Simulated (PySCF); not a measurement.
# Correlation energy of Mt⁹⁹⁺ (meitnerium, charge +99)

Starting occupation: [Ne]. All numbers are calculated (PySCF 2.14, X2C-1e with screened-nucleus spin-orbit coupling, Gaussian nucleus, in an uncontracted even-tempered set (16 s from 28 bohr⁻², ratio 2.6; 14 p from 36 bohr⁻², ratio 2.6; 6 d from 37 bohr⁻², ratio 2.8; 3 f from 740 bohr⁻², ratio 2.8)). Frozen: 1s2; 8 electrons correlated; the 42 highest virtual spinors left out.

MP2 pair energies summed by pair of shells (mhartree):

```
       pair   energy  share (%)
2p1/2-2p3/2  -119.61       30.5
2p3/2-2p3/2  -109.66       27.9
2p3/2-2s1/2   -64.42       16.4
2p1/2-2s1/2   -45.38       11.6
2p1/2-2p1/2   -32.30        8.2
2s1/2-2s1/2   -21.38        5.4
```

Total MP2 correlation energy: -392.76 mhartree.

The virtual space was cut to 52 spinors, which keep -319.90 of the -392.76 mhartree of MP2 correlation.

| level | correlation energy (mhartree) |
| --- | --- |
| CCSD | -320.28 |
| (T) | -0.01 |
| CCSD(T) | -320.29 |

Diagnostics: T1 = 9.7e-06, largest double amplitude 0.001.

Cost of the coupled-cluster step: about 27 core-seconds, for 8 occupied and 52 virtual spinors.

The coupled-cluster values are those of the cut space; adding the MP2 remainder, -72.86 mhartree, estimates the full space.

At this charge the one-electron X2C treatment keeps the bare 1/r₁₂, with no two-electron picture change or Breit term. The effect here is smaller than on the frozen 1s shell.
